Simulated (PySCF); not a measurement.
Species: methyl buta-2,3-dienoate, C5H6O2.
Geometry (GFN2-xTB, Å), atoms numbered from 1 in this order:
```
atom  x, y, z in Å
C1     3.1466    0.6002    0.2615
C2     1.9942    0.0388    0.3960
C3     0.8159   -0.5086    0.5140
C4    -0.3818    0.0575   -0.1325
O5    -0.4263    1.0554   -0.8061
O6    -1.4569   -0.7068    0.1377
C7    -2.6827   -0.2804   -0.4332
H8     3.4947    1.3529    0.9495
H9     3.8125    0.3384   -0.5443
H10    0.6566   -1.4094    1.0883
H11   -3.4665   -0.8485    0.0613
H12   -2.6885   -0.4798   -1.5072
H13   -2.8223    0.7907   -0.2743
```

The closed-shell SCF was solved with PySCF and density fitting under several settings on one GFN2-xTB geometry (grid level 2 and gas phase unless stated).

| settings | basis functions | SCF cycles | E (Eh) | HOMO (eV) | LUMO (eV) | dipole (D) |
| --- | --- | --- | --- | --- | --- | --- |
| PBE0/pcSseg-1 | 149 | 14 | -344.1049 | -7.91 | -1.14 | 1.38 |
| PBE0/def2-SVPD | 194 | 14 | -343.9066 | -7.99 | -1.23 | 1.50 |
| PBE0/def2-SVPD, damping 0.2 at the start, DIIS from the seventh cycle, fitting basis def2-universal-jkfit | 194 | 20 | -343.9066 | -7.99 | -1.23 | 1.50 |

Q: Estimate the row for these settings: PBE0/ANO-RCC-VDZP, start guess huckel.

A: 
```tsv
settings	basis functions	SCF cycles	E (Eh)	HOMO (eV)	LUMO (eV)	dipole (D)
PBE0/ANO-RCC-VDZP, start guess huckel	128	17	-344.2453	-7.85	-1.06	1.51
```

Q: Over all rows, what range does the HOMO–LUMO gap span?

A: From 6.76 eV to 6.79 eV.

Q: Compare two rows with the functional PBE0: PBE0/ANO-RCC-VDZP, start guess huckel and PBE0/pcSseg-1. Which energy is lower, and by how much?

A: PBE0/ANO-RCC-VDZP, start guess huckel (128 functions) lies 0.1404 Eh or 88 kcal/mol below PBE0/pcSseg-1 (149 functions). The smaller set gives the lower energy; the two sets aren't nested, so the variational bound doesn't order them by size.

Cycle counts include a coarse-grid stage where the run had one. ANO-RCC sets were contracted for a scalar-relativistic Hamiltonian, but ran non-relativistically here.

One conformer stands for the species.

Cost: 4 timed runs behind this (inputs of 13 atoms) needed 12 to 25 s of wall time each, on one thread of Arm Neoverse V2. Among them: PBE0/pcSseg-1 NMR shielding, 12 s; PBE0/ANO-RCC-VDZP indirect spin-spin coupling, 21 s; TDDFT PBE0/def2-SVPD, 22 s. This isn't a like-for-like benchmark. The hosts were shared with other jobs, which can slow a run.
